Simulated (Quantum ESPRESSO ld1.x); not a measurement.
All-electron atom: Th2+ in [Xe] 4f14 5d10 5f1 6s1.75 6p6 6d1 7d0.25 (fractional occupations, a model configuration). Calculated with ld1.x of Quantum ESPRESSO 7.5: Dirac Kohn-Sham, HCTH/120, spin-unpolarised, spherical densities, point nucleus; open shells fill j = l - 1/2 first.

Normalised radial functions P(r) = r R(r) (large component), r in bohr:

r	5d5/2	5f7/2
0.002121	0.0001	0.0000
0.002968	0.0003	0.0000
0.004153	0.0007	0.0000
0.005766	0.0018	0.0000
0.008068	0.0046	0.0000
0.01129	0.0112	0.0001
0.0158	0.0264	0.0004
0.02211	0.0587	0.0014
0.03069	0.1195	0.0043
0.04295	0.2235	0.0128
0.0601	0.3597	0.0347
0.08409	0.4577	0.0838
0.1167	0.3760	0.1715
0.1634	-0.0024	0.2936
0.2286	-0.5085	0.3831
0.3199	-0.6186	0.3223
0.4476	-0.0039	0.0392
0.6214	0.8568	-0.3724
0.8695	1.1976	-0.7199
1.217	0.8353	-0.8215
1.703	0.3304	-0.6945
2.364	0.0735	-0.4632
3.307	0.0073	-0.2347
4.628	0.0003	-0.0876
6.477	0.0000	-0.0200
9.063	0.0000	-0.0022
12.58	0.0000	-0.0001
17.61	0.0000	0.0000

5d5/2: eigenvalue -99.334 eV, 2 radial nodes at r = 0.163, 0.448 bohr, <r> = 0.942 bohr, 90 % of the charge inside 1.37 bohr. 5f7/2 (empty): eigenvalue -15.345 eV, 1 radial node at r = 0.463 bohr, <r> = 1.62 bohr, 90 % of the charge inside 2.63 bohr.

Cost: the calculation behind this took 1.7 s of wall time on one thread (processor not recorded).
